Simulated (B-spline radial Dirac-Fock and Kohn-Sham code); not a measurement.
# X-ray emission lines of Pa³²⁺

System: Pa³²⁺ in the configuration [Kr] 4d10 4f13.

Input of the calculation (task.json; shells as n, l, electrons):

```json
{"items": [{
  "Z": 91,
  "q": 32,
  "cfg": [[1, 0, 2], [2, 0, 2], [2, 1, 6], [3, 0, 2], [3, 1, 6], [3, 2, 10], [4, 0, 2], [4, 1, 6], [4, 2, 10], [4, 3, 13]],
  "A": 231,
  "rrms": 5.6995,
  "do": ["binding"]
}]}
```

Command: `python xray_run.py task.json out`

Level of theory: relaxed Dirac-Fock hole states (ΔSCF) with Breit and QED corrections and a finite nucleus; a radial atomic solver. A line energy is the difference of two single-hole energies; the list is a selection of electric-dipole transitions between resolved j subshells. Correlation energy is missing from these numbers.

```
 line  energy (eV)  wavelength (Å)
 K-N3     111687.0         0.11101
 K-N2     111461.4         0.11124
 K-M3     108465.7         0.11431
 K-M2     107630.9         0.11519
 K-L3      95884.2         0.12931
 K-L2      92297.8         0.13433
L1-N3      20186.0         0.61421
L1-N2      19960.4         0.62115
L2-N4      19648.4         0.63101
L2-N1      19001.8         0.65249
L1-M3      16964.7         0.73084
L2-M4      16732.1         0.74100
```
